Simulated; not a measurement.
`C[SiH](O)O[SiH2]O` + `C=C[SiH](O)O` → `C=C[Si@@H](O)O[Si@@H](C)O` + `O[SiH2]O`  (ligand exchange at the Si–O bond)

Isolated molecules relaxed with PBE0-D4/def2-TZVP; ΔE leaves out vibrations. CCSD(T)/CBS adds triple-zeta CCSD(T) − MP2 to the extrapolated MP2 energy (def2 sets, frozen cores). DFT in def2-TZVPP. B3LYP here is the variant with VWN-RPA as its local correlation; programs differ in this. Each species was taken in one conformer, which may not be the lowest.

```tsv
level	ΔE (kJ/mol)	difference from CCSD(T)/CBS
PBE-D4	-0.9	-0.5
r2SCAN-D4	-0.3	0.1
PBE0-D4	-0.9	-0.5
B3LYP-D4	-1.3	-0.9
ωB97M-V	-0.4	0.0
B2PLYP	0.1	0.5
r2SCAN	0.5	0.9
PBE0	0.5	0.9
B3LYP	0.5	0.9
MP2/def2-TZVPP	-0.7	-0.3
CCSD(T)/def2-TZVPP	-0.5	-0.1
HF/def2-QZVPP	0.9	1.3
MP2/def2-QZVPP	-0.6	-0.2
SCS-MP2/def2-QZVPP	-0.3	0.1
HF/CBS(def2)	0.9	1.3
MP2/CBS(def2)	-0.6	-0.2
CCSD(T)/CBS	-0.4	0
```

Largest T1 diagnostic among the species: 0.012.

CCSD(T)/CBS has its own doubt, a few kJ/mol and more with outer-core shells, so smaller differences from it don't rank the levels.

Wall-clock times of runs on species here: PBE0-D4/def2-TZVP vibrational analysis (2 runs), 27 s to 2.1 min each. They ran on 4 threads of Arm Neoverse V1 or Arm Neoverse V2. Shared hosts; development build.
